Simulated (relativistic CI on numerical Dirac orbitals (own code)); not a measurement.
Radial Dirac CI calculation of Pr I.

Command:

```sh
python run_levels.py task.json out
```

Input:

```
atom Pr  Z=59  charge=0  electrons=59
nucleus A=141  rms_radius_fm=4.4027
hamiltonian dirac-coulomb  breit=on  qed=on  c_scale=1
orbitals kli  potential=per-configuration
slater_scale 1
correlation none
mixing on
grid step=0.0125 r_max=323.6
scf mixing=0.4 start=bare max_iterations=150 tolerance=2e-08 node_fill=0.05
configurations
  [Xe] 4f3 6s2
  [Xe] 4f 5d2 6s2
  [Xe] 4f2 6s2 7p
end
```

Output:

```
SCF 1: [Xe] 4f3 6s2
 iter      energy (Ha)   residual   last orbital (Ha)
    1     -8148.731260   1.54e+01    -49.75708
    2     -8897.478191   9.51e+00    -22.33260
    3     -9028.782249   9.92e+00     -0.51358
    4     -9137.557641   6.07e+00     -0.80202
    5     -9228.603093   2.06e+00     -0.19627
    6     -9236.144060   9.27e-01     -0.12055
    7     -9236.916691   7.37e-01     -0.13158
    8     -9234.817127   9.59e-01     -0.17042
    9     -9234.768750   9.62e-01     -0.19553
   10     -9234.880346   9.34e-01     -0.17344
   11     -9235.839690   6.89e-01     -0.18265
   12     -9234.794250   9.65e-01     -0.17374
   13     -9234.812567   9.65e-01     -0.15735
   14     -9237.971026   2.86e-01     -0.23703
   15     -9238.163782   1.50e-01     -0.17404
   16     -9237.671141   2.56e-01     -0.08726
   17     -9237.862700   1.59e-01     -0.07863
   18     -9238.137069   1.80e-01     -0.09897
   19     -9238.176098   2.07e-01     -0.13606
   20     -9238.192568   1.52e-01     -0.17265
   21     -9238.189469   1.62e-01     -0.17197
   22     -9238.191653   1.26e-01     -0.19512
   23     -9236.671091   8.68e-01     -0.15893
   24     -9238.191428   1.72e-01     -0.15847
   25     -9238.191838   1.73e-01     -0.15451
   26     -9238.192250   1.07e-01     -0.22626
   27     -9238.178604   1.05e-01     -0.36472
   28     -9238.124098   4.17e-01     -0.42357
      ... 60 steps not shown
SCF 3: [Xe] 4f2 6s2 7p
 iter      energy (Ha)   residual   last orbital (Ha)
    1     -8183.168215   1.53e+01    -35.89792
    2     -8906.351159   9.43e+00    -15.32010
    3     -9043.117724   9.18e+00     -0.26044
    4     -9147.539746   5.68e+00     -0.38591
    5     -9208.059237   3.07e+00     -0.02676
    6     -9236.707189   6.74e-01     -0.05712
    7     -9237.147188   5.27e-01     -0.04783
    8     -9238.050709   2.06e-01     -0.04841
    9     -9238.062006   1.81e-01     -0.04860
   10     -9238.084625   9.71e-02     -0.04970
   11     -9238.091871   5.59e-02     -0.05013
   12     -9238.095771   2.27e-02     -0.05067
   13     -9238.098479   3.07e-03     -0.05136
   14     -9238.098185   2.09e-04     -0.05119
   15     -9238.098223   2.74e-04     -0.05124
   16     -9238.098197   9.61e-05     -0.05124
   17     -9238.098203   1.26e-06     -0.05124
   18     -9238.098203   7.25e-07     -0.05124
   19     -9238.098203   1.11e-07     -0.05124
   20     -9238.098203   5.86e-08     -0.05124
   21     -9238.098203   2.16e-08     -0.05124
   22     -9238.098203   8.87e-09     -0.05124
orbital energies (Ha): 4d3/2 -4.3839  4d5/2 -4.2531  5s -1.6757  5p1/2 -1.1044  5p3/2 -1.0035  6s -0.3786  4f5/2 -0.3008  4f7/2 -0.2884
configuration averages (Ha): Dirac-Coulomb, Breit, QED
  4f3                          -9238.189405    7.834562    5.231300
  4f 5d2                       -9238.105994    7.841651    5.232311
  4f2 7p                       -9238.098203    7.837930    5.231974
levels: no., configuration, term, J, E (cm-1), weight
   1 4f3                    4I*  9/2              0.0  0.96
   2 4f3                    4I*  11/2          1498.3  0.98
   3 4f3                    4I*  13/2          3122.9  0.98
   4 4f3                    4I*  15/2          4839.6  0.98
   5 4f3                    2H*  9/2          10308.2  0.71
   6 4f3                    4F*  3/2          10430.5  0.88
   7 4f3                    4F*  5/2          11233.8  0.91
   8 4f3                    4F*  7/2          11936.1  0.82
   9 4f3                    4S*  3/2          11967.7  0.89
  10 4f3                    4F*  9/2          12797.7  0.73
  11 4f3                    2H*  11/2         12860.9  0.91
  12 4f3                    2G*  7/2          14435.3  0.74
  13 4f3                    4G*  5/2          15980.3  0.89
  14 4f3                    2G*  9/2          16616.3  0.57
lowest total energy -9225.235286 Ha
end: converged
```

Against the reference input this run has: start potential bare, nuclear radius 4.4027 fm. The reference run ends at -9225.155880 Ha with Breit and QED terms. With a changed speed of light or nuclear radius the levels are not those of the real ion, and the QED model is not rescaled.

With so few configurations and no correlation, terms lie too far apart (by 10 to 50 % or more near neutrality), their order can be wrong, and levels of other configurations are missing. Terms and fine structure of an open d or f shell near neutrality can be off by tens of per cent either way.
